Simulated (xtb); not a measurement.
ClLi (SMILES [Li][Cl]), singlet, from a rough starting geometry (GFN-xTB shapes and energies of metal compounds can be far from the true ones).

Input for xtb:
```
$ xtb mol.xyz --gfn 2 --opt vtight --json

# file mol.xyz
2

Li    -0.61842679    -0.56680352    -0.59854936
Cl     0.55967766     0.52394238     0.57216889
```

Task: Give the HOMO-LUMO gap at the level GFN2-xTB in xtb 6.7.1.

Result: 3.96 eV

Task: Give the total energy at the end of the optimisation at the level GFN2-xTB.

Result: -4.8772 Eh
